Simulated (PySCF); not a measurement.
AsF2GaH4O, neutral, multiplicity 1. Atoms are numbered in the order given.

```xyz
9

Ga     0.0249     0.5287     0.7790
F      1.7547     0.2529     0.9370
F     -1.0146    -0.4634     1.7967
O     -0.5428     2.1508     0.3080
H     -1.4178     2.3447     0.6602
As    -0.0490    -0.9112    -1.3914
H      0.4560    -2.3245    -1.2648
H      0.8098    -0.4644    -2.5456
H     -1.3226    -1.1902    -2.1492
```

Geometry: PBE0-D3(BJ)/def2-SVP. One conformer was computed; it need not be the lowest.

Computed with PBE0/pcSseg-1 run with PySCF.

GIAO shieldings, no solvent; atoms listed in one row are averaged. δ = σ(ref) − σ: ¹⁹F against CFCl3 (σ = 167.2 ppm); ¹⁷O against H2O (σ = 334.2 ppm); ¹H against TMS (σ = 31.56 ppm); ⁷⁵As against AsH3 (σ = 1910.2 ppm), references at their B3LYP-D3(BJ)/def2-TZVP geometries, non-relativistic.

```
nucleus       atoms  count  δ (ppm)
-------  ----------  -----  -------
¹⁹F              F2      1   -180.6
¹⁹F              F3      1   -184.6
¹⁷O              O4      1     30.5
¹H       H7, H8, H9      3     3.99
¹H               H5      1     1.30
⁷⁵As            As6      1    117.0
```
